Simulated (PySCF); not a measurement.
## Partial charges of [WO3F]-

Compound: [WO3F]- (charge -1 and singlet state).
Z-matrix (Å and degrees, PBE0-D3(BJ)/def2-SVP geometry), rows numbered from 1:
```
W 
O   1  1.7427
O   1  1.7424  2  109.11
O   1  1.7425  2  109.11  3  -119.10
F   1  1.9140  2  109.96  3   120.44
```

Density: PBE0/pcSseg-1 (def2-TZVP on W) (PySCF); schemes: Mulliken and ESP-fitted. Geometry: PBE0-D3(BJ)/def2-SVP; no solvent, vibrations or thermal averaging. Atoms past krypton carry effective core potentials; spin–orbit coupling is left out. The pcSseg-1 basis has no diffuse functions, a weakness for an anion.

Question: Give the atomic charges in each scheme.

Answer: In e:

```csv
atom,environment,Mulliken,ESP-fitted
W1,tungsten bonded to F and 3 O,+1.071,+1.458
O2,oxygen bonded to W,-0.535,-0.678
O3,oxygen bonded to W,-0.535,-0.678
O4,oxygen bonded to W,-0.535,-0.678
F5,fluorine bonded to W,-0.467,-0.423
```

Mean size of the charges over all atoms: ESP-fitted 0.783 e, Mulliken 0.628 e. Each set sums to the total charge, -1, to within 0.001 e. The Mulliken scheme gives each basis function's population to the atom it is centred on and halves the overlap population of two atoms between them.

Lowest charge. All schemes agree: Mulliken O2, O3 and O4 (-0.535); ESP-fitted O2, O3 and O4 (-0.678).

Highest charge. All schemes agree: Mulliken W1 (+1.071); ESP-fitted W1 (+1.458).

Question: Sum the charges by element, for elements with more than one atom.

Answer: 
| element | atoms | Mulliken | ESP-fitted |
| --- | --- | --- | --- |
| O | 3 | -1.604 | -2.035 |

Question: How many electrons does the Mulliken scheme count on O2?

Answer: Z − q = 8 − (-0.535) = 8.535.

Run time: the PBE0/pcSseg-1 W:def2-TZVP NMR shielding run behind this (5 atoms in its input) took 4.6 s (wall time) on one thread (processor not recorded).
